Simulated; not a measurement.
Cost and result up the ladder for fac-Cr(CNMe)3(CO)3 (C9H9CrN3O3) (25 atoms). Total charge 0; singlet. Geometry: r2SCAN-D4/def2-SVP.

| atom | x (Å) | y (Å) | z (Å) |
| --- | --- | --- | --- |
| C1 | -1.527 | -0.086 | -0.423 |
| C2 | -3.439 | 1.273 | -1.509 |
| C3 | 1.152 | -2.251 | 1.191 |
| C4 | 0.367 | 0.292 | 1.521 |
| C5 | 1.081 | 2.173 | 3.145 |
| C6 | -0.685 | -2.621 | -0.687 |
| C7 | 1.102 | -0.637 | -0.952 |
| C8 | 2.837 | -0.044 | -2.776 |
| C9 | -1.397 | -1.720 | 1.703 |
| Cr10 | -0.168 | -1.197 | 0.401 |
| N11 | -2.369 | 0.575 | -0.925 |
| N12 | 0.693 | 1.187 | 2.223 |
| N13 | 1.883 | -0.316 | -1.781 |
| O14 | 1.972 | -2.907 | 1.682 |
| O15 | -1.006 | -3.507 | -1.362 |
| O16 | -2.161 | -2.045 | 2.511 |
| H17 | -4.284 | 1.348 | -0.805 |
| H18 | -3.790 | 0.756 | -2.417 |
| H19 | -3.132 | 2.295 | -1.789 |
| H20 | 2.073 | 1.942 | 3.567 |
| H21 | 0.358 | 2.235 | 3.975 |
| H22 | 1.135 | 3.162 | 2.659 |
| H23 | 2.626 | -0.629 | -3.686 |
| H24 | 3.849 | -0.304 | -2.424 |
| H25 | 2.829 | 1.026 | -3.043 |

The program on 2 threads of AMD EPYC 7R13 on a shared host and a share (18 GiB) of an NVIDIA H100 80GB HBM3. Times are rough, and most runs start from the orbitals of an earlier one. No level here is sound enough to serve as a yardstick. Binding counts from free atoms at the same level (C triplet, Cr septet, N quartet, O triplet, H doublet; other spins of the atoms weren't run), without zero-point energy or a counterpoise term.

Single mean-field runs in def2-TZVP are fitted with def2-universal-jkfit. No other spin state of charge 0 was run. Another isomer (singlet) lies 1.13 eV lower at PBE0-D4/def2-TZVP; other spin states weren't run for this one.

Run but left out: HF/STO-3G (restricted singlet, unstable in another Hartree–Fock run and untested here); MP2/def2-TZVP, CCSD(T)/def2-SVP (restricted singlet, unstable towards broken spin symmetry).

```csv
level,functions,wall time,binding energy per atom (eV),remarks
PBE-D4/def2-SVP,286,4.6 s,5.07,restricted SCF unstable in HF
PBE0-D4/def2-SVP,286,5 s,4.80,restricted SCF unstable in HF
PBE-D4/def2-TZVP (with forces),564,7.5 s,5.00,restricted SCF unstable in HF
r2SCAN-D4/def2-TZVP,564,8 s,4.75,restricted SCF unstable in HF
PBE0-D4/def2-TZVP,564,8.5 s,4.73,restricted SCF unstable in HF
B97M-V/def2-TZVP,564,8.5 s,4.69,restricted SCF unstable in HF
```
